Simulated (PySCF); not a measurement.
C6H10 (SMILES C=C[C@H]1C[C@H]1C), singlet, at a GFN2-xTB geometry. Base run: DF-PBE/pcseg-0 in PySCF.

Input for PySCF:
```python
from pyscf import gto, scf, dft

mol = gto.M(
    atom='''
C     1.770824   -1.054742    0.357668
C     1.143800   -0.035070    0.920715
C     0.230554    0.918268    0.262395
C    -0.112554    0.852742   -1.200458
C    -1.158306    0.508536   -0.188583
C    -1.635298   -0.912491   -0.042259
H     1.687990   -1.282405   -0.691756
H     2.411580   -1.704685    0.928853
H     1.284388    0.151179    1.979237
H     0.290138    1.912463    0.693379
H     0.302002    0.047067   -1.784820
H    -0.193964    1.781987   -1.744337
H    -1.939232    1.242692   -0.023209
H    -2.107012   -1.057808    0.928459
H    -0.804321   -1.607792   -0.126916
H    -2.365694   -1.146156   -0.815759
''',
    basis='pcseg-0',
    charge=0,
    spin=0,
    verbose=4,
    max_memory=1800,
)

mf = dft.RKS(mol)
mf.xc = 'pbe'
mf = mf.density_fit(auxbasis='def2-universal-jkfit')
mf.kernel()
```

All variants below ran on the same shared machine, one core each. Differences are taken from the largest basis of the pcseg family in the series, which isn't the basis-set limit (pcseg-2: -234.362192 Eh). The cheapest run took about 10 core-seconds (a rough figure).

```json
[
 {"setting": "pcseg-0", "basis functions": "74", "cost, times the cheapest (rough)": "1"},
 {"setting": "pcseg-1", "basis functions": "134", "cost, times the cheapest (rough)": "3"},
 {"setting": "pcseg-2", "basis functions": "320", "cost, times the cheapest (rough)": "6"}
]
```

Question: Which is the cheapest setting that keeps the total energy within 500 mEh of the reference?

Answer: pcseg-1, at about 3 times the cheapest cost and 40 % of the reference's; it differs by 132.70 mEh.
```
setting  difference in total energy (mEh)
-------  --------------------------------
pcseg-0                            675.69
pcseg-1                            132.70
pcseg-2                         reference
```

Times come from a shared machine, hold the start-up and are rough. Total energies converge more slowly with the basis than energy differences do.
